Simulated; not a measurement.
Reactions of B2H6Si (`BB[SiH3]`).

Calculated with an electronic-structure code (gas phase, PBE0-D4/def2-TZVP geometries, no zero-point term in ΔE). CBS: MP2 limit from def2 TZ/QZ plus the TZ coupled-cluster correction, frozen cores. This one scheme is used for every species. Double bonds are as drawn, so ΔE can hold a change between cis and trans. DFT in def2-TZVPP. B3LYP here is the variant with VWN-RPA as its local correlation; programs differ in this. For Ge outer-core shells are correlated without core-valence functions, which leaves a few kJ/mol of doubt a bond. Scalar relativity is left out up to krypton. Each species was taken in one conformer, which may not be the lowest. Close contacts that the SMILES don't draw, and that count in the energies: S···B 2.17 Å in `BC=S`; S···B 2.10 Å in `BC([SiH3])=S`.

```
                                                                   reaction  CCSD(T)/CBS(def2) (kcal/mol)
                          `BB[SiH3]` + `C=C(O)SC` → `BC(=C)SC` + `OB[SiH3]`                         -51.0
                              `BB[SiH3]` + `BC(B)C` → `BC(C)B[SiH3]` + `BB`                           2.8
`BB[SiH3]` + `O[SiH](O)/C=C\[SiH2]F` → `BB[SiH2]F` + `O[SiH](O)/C=C/[SiH3]`                           3.0
                    `BB[SiH3]` + `CC1C[SiH2]1` → `[SiH3]CC1C[SiH2]1` + `BB`                           1.0
     `BB[SiH3]` + `C[C](=N)[GeH2][OH]` → `[BH2][GeH2][C](C)=N` + `OB[SiH3]`                         -21.6
                                `BB[SiH3]` + `BC=S` → `BB` + `BC([SiH3])=S`                          -4.1
                      `BB[SiH3]` + `CCCC(O)CCC` → `CCBB[SiH3]` + `CCCC(C)O`                          -8.9
`BB[SiH3]` + `N[Si@H](F)N[Si@@H](N)Cl` → `BB[SiH2]F` + `N[SiH2]N[SiH](N)Cl`                             ?
        `BB[SiH3]` + `[CH3][GeH2][O]C=O` → `B[O][GeH2][CH3]` + `O=CB[SiH3]`                             ?
                        `BB[SiH3]` + `CN[SiH3]` → `CN([SiH3])B[SiH3]` + BH₃                             ?
```

(1) Fill in the missing values. (An estimate is asked.)

Largest T1 diagnostic: 0.021, for `BC=S`.

Results:

(1) Computed: `BB[SiH3]` + `N[Si@H](F)N[Si@@H](N)Cl` → `BB[SiH2]F` + `N[SiH2]N[SiH](N)Cl`: +7.7 kcal/mol; `BB[SiH3]` + `[CH3][GeH2][O]C=O` → `B[O][GeH2][CH3]` + `O=CB[SiH3]`: -20.4 kcal/mol; `BB[SiH3]` + `CN[SiH3]` → `CN([SiH3])B[SiH3]` + BH₃: -31.6 kcal/mol.

Wall-clock times of runs on species here (4 to 24 atoms): PBE0-D4/def2-TZVPP single point (27 runs), 0.45 to 29 s each on 2 to 4 threads, plus one NVIDIA H100 GPU for 7 of the runs; PBE0-D4/def2-TZVP relaxation (27 runs), 2 s to 3 min each on 2 to 4 threads, plus one NVIDIA H100 GPU for 7 of the runs; CCSD(T)/def2-TZVPP single point (27 runs), 0.85 s to 22 min each on 2 to 4 threads, plus one NVIDIA H100 GPU for 7 of the runs; PBE0-D4/def2-TZVP vibrational analysis (13 runs), 3.5 s to 6 min each on 2 to 4 threads. They ran on various AMD EPYC, Arm Neoverse and Intel Xeon processors (where recorded). Some hosts and some GPUs were shared, and the program was a development build.
